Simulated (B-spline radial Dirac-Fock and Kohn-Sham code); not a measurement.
## Form factor and incoherent scattering function of Ac²⁷⁺

System: the Ac²⁷⁺ ion, 1s2 2s2 2p6 3s2 3p6 3d10 4s2 4p6 4d10 4f14 5s2.

These are calculated numbers from a radial B-spline solver; the model is Dirac-Fock densities. f₀ is the Fourier transform of the spherical electron density, S the Waller-Hartree incoherent function, and s = sin θ/λ.

| s (Å⁻¹) | f₀ | S |
| --- | --- | --- |
| 0 | 62.000 | 0.000 |
| 0.05 | 61.884 | 0.102 |
| 0.1 | 61.538 | 0.405 |
| 0.15 | 60.970 | 0.894 |
| 0.2 | 60.189 | 1.547 |
| 0.25 | 59.209 | 2.339 |
| 0.3 | 58.048 | 3.240 |
| 0.35 | 56.727 | 4.222 |
| 0.4 | 55.265 | 5.259 |
| 0.45 | 53.687 | 6.328 |
| 0.5 | 52.015 | 7.413 |
| 0.6 | 48.480 | 9.585 |
| 0.7 | 44.830 | 11.724 |
| 0.8 | 41.212 | 13.814 |
| 0.9 | 37.739 | 15.851 |
| 1 | 34.490 | 17.824 |
| 1.1 | 31.516 | 19.720 |
| 1.2 | 28.841 | 21.525 |
| 1.4 | 24.396 | 24.853 |
| 1.6 | 21.051 | 27.850 |
| 1.8 | 18.596 | 30.601 |
| 2 | 16.798 | 33.162 |
| 2.5 | 13.878 | 38.726 |
| 3 | 11.745 | 42.955 |
| 3.5 | 9.813 | 46.047 |
| 4 | 8.150 | 48.392 |
| 5 | 5.965 | 51.812 |
| 6 | 4.912 | 54.189 |

f₀ starts at the number of electrons, 62, and has fallen to half at s ≈ 1.12 Å⁻¹. The sum of ⟨r²⟩ over the electrons is 6.302 bohr².
